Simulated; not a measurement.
A set of 12 reactions (group exchange), with CCSD(T)/CBS values in kJ/mol:

| reaction | ΔE |
| --- | --- |
| `[CH3][Sb]([CH3])[OH]` + `C=[C](F)[GaH2]` → `[CH3][Sb]([OH])[GaH2]` + `C=C(C)F` | -36.9 |
| `ClC[SiH2][SeH]` + `[AlH3]` → `[AlH2][CH2][SiH2][SeH]` + HCl | -127.0 |
| `O=C[SiH2]CS` + `[NH2][Zn][OH]` → `O=C[SiH2][Zn][OH]` + `NCS` | 54.0 |
| `O[SiH2][SiH](O)F` + `C#[C][GeH2][OH]` → `[OH][GeH2][C]#C[SiH](O)F` + `O[SiH3]` | -65.0 |
| `[BH2][AlH][OH]` + `CNCOC` → `BNCOC` + `[CH3][AlH][OH]` | -252.1 |
| `COCC=O` + `COC=O` → `COCCOC=O` + `C=O` | 15.2 |
| `O[SiH2]C#C[SiH3]` + `O[SiH2]N[SiH3]` → `O[SiH]([SiH3])N[SiH3]` + `C#C[SiH2]O` | 44.0 |
| `F[CH]([GeH3])CCl` + `[SiH3][GeH3]` → `[GeH3][SiH2][GeH3]` + `FCCCl` | -53.6 |
| `O[SiH2][SiH](O)F` + `CCC` → `CCC[SiH2]O` + `O[SiH2]F` | -11.7 |
| `F[Si](F)(Cl)Cl` + GeH₄ → `F[Si](Cl)(Cl)[GeH3]` + H–F | 127.7 |
| `N#CCC(F)(F)F` + `Cl[SiH](Cl)Cl` → `N#C[Si](Cl)(Cl)Cl` + `CC(F)(F)F` | -60.3 |
| `OC(F)(Br)[TeH]` + `CB(N)Cl` → `CB(N)[TeH]` + `OC(F)(Cl)Br` | 56.3 |

Calculated with an electronic-structure code (gas phase, PBE0-D4/def2-TZVP geometries, no zero-point term in ΔE). CCSD(T)/CBS is the MP2 limit (def2-TZVPP, def2-QZVPP) plus CCSD(T) − MP2 in def2-TZVPP, frozen cores. This one scheme is used for every species. Functionals use def2-TZVPP. B3LYP here is the variant with VWN-RPA as its local correlation; programs differ in this. Elements past krypton have def2 core potentials. For Br, Ga, Ge, Sb, Se, Te outer-core shells are correlated without core-valence functions, which leaves a few kJ/mol of doubt a bond. Scalar relativity is left out up to krypton. One conformer a species, not always the lowest. Close contacts that the SMILES don't draw, and that count in the energies: Se···Al 2.70 Å in `[AlH2][CH2][SiH2][SeH]`.

Task: Give the mean, mean absolute and largest difference (level minus CCSD(T)/CBS, kJ/mol) for: PBE0-D4, B3LYP-D4, ωB97X-V, ωB97M-V, PBE, r2SCAN, PBE0, HF/def2-TZVPP, MP2/def2-TZVPP, CCSD/def2-TZVPP, HF/def2-QZVPP, MP2/def2-QZVPP, HF/CBS(def2), CCSD/CBS(def2). (Estimate.)

Result: The calculation gave: 
```csv
level,mean,mean absolute,largest
PBE0-D4,-3.2,8.7,-18.0
B3LYP-D4,0.2,4.8,-13.4
ωB97X-V,1.7,4.8,-7.8
ωB97M-V,-0.6,3.2,-7.3
PBE,-1.4,10.0,-20.2
r2SCAN,-0.6,5.3,-11.1
PBE0,-1.9,8.4,-18.7
HF/def2-TZVPP,5.8,14.1,34.9
MP2/def2-TZVPP,-0.8,5.7,12.3
CCSD/def2-TZVPP,1.1,2.7,9.3
HF/def2-QZVPP,6.4,14.3,37.9
MP2/def2-QZVPP,-0.7,5.5,13.0
HF/CBS(def2),6.5,14.3,38.4
CCSD/CBS(def2),0.9,1.7,4.0
```

The largest T1 diagnostic in the set is 0.017, for `O=C[SiH2][Zn][OH]` (customary mark 0.02).

CCSD(T)/CBS is a level of theory with its own doubt, and the functionals carry their triple-zeta basis error, so these figures describe this set and don't rank the functionals.

Wall-clock times of runs on species here (2 to 15 atoms): PBE0-D4/def2-TZVPP single point (47 runs), 0.15 to 6.5 s each on 2 to 4 threads, plus one NVIDIA H100 GPU for 3 of the runs; wB97X-V/def2-TZVPP single point (47 runs), 0.4 to 14 s each on 2 to 4 threads, plus one NVIDIA H100 GPU for 3 of the runs; MP2/def2-QZVPP single point (36 runs), 4.3 to 34 s each on 2 to 4 threads, plus one NVIDIA H100 GPU for 5 of the runs; PBE0-D4/def2-TZVP vibrational analysis (34 runs), 1.2 s to 3.2 min each on 2 to 4 threads, plus one NVIDIA H100 GPU for 2 of the runs. They ran on various AMD EPYC, Arm Neoverse and Intel Xeon processors (where recorded). Some hosts and some GPUs were shared, so the times are rough. The program was a development build.
